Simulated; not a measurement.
Ideal-gas functions of ClH₅NSi₂ (`[SiH2]N[SiH2]Cl`) radical at 600 K and 1 bar, from a frequency run at PBE0-D4/def2-TZVP.

Molar mass 110.67 g/mol, point group C1 (symmetry number 1), electronic degeneracy 2, moments of inertia 62.616, 335.139, 370.23 u Å². Harmonic wavenumbers (cm⁻¹, unscaled): 42, 109, 187, 250, 436, 532, 575, 639, 729, 751, 826, 884, 903, 937, 961, 1199, 2163, 2208, 2253, 2273, 3594.

Use S(trans) = R[1.5 ln M + 2.5 ln T − 1.1517]; rotational temperatures θ = 24.2544 K / I; S(rot) = R[ln(√π/σ · √(T³/θAθBθC)) + 1.5]; for each mode x = 1.438777 ν̃/T, S = R[x/(eˣ − 1) − ln(1 − e⁻ˣ)] and H = RT x/(eˣ − 1); 1 cm⁻¹ = 0.0119627 kJ/mol; R = 8.31446 J/(mol·K).

Task: By hand: the entropy, in J/(mol·K).

Result: Translation 182.1. Rotation: θ = 0.3874, 0.0724, 0.0655 K, giving 123.2. Vibration, mode by mode: 27.40, 19.49, 15.05, 12.69, 8.31, 6.83, 6.27, 5.53, 4.65, 4.46, 3.87, 3.47, 3.35, 3.14, 3.00, 1.91, 0.29, 0.26, 0.24, 0.23, 0.01, in all 130.5. Electronic 5.8. Sum 441.6 J/(mol·K).

Task: By hand: H − E and G − E in kJ/mol, counted from the electronic energy.

Result: Zero-point energy ½ × 22451 × 0.0119627 = 134.3; thermal vibration 38.4; translation, rotation and pV give 4 RT = 20.0. H − E = 192.7 kJ/mol, and G − E = 192.7 − 600 × 441.6/1000 = -72.3 kJ/mol.

Vibration gives 30 % of the entropy, 46.9 J/(mol·K) of it from the modes under 150 cm⁻¹: soft modes count most, and the harmonic formula is weakest for them. The sum counts one conformer and one mirror image; others add a mixing term.

Wall times of runs on this molecule (9 atoms): PBE0-D4/def2-TZVP relaxation, 21 s; PBE0-D4/def2-TZVP vibrational analysis, 84 s. They ran on 4 threads of Intel Xeon 6975P-C. The hosts were shared, so the times are rough. The program was a development build.
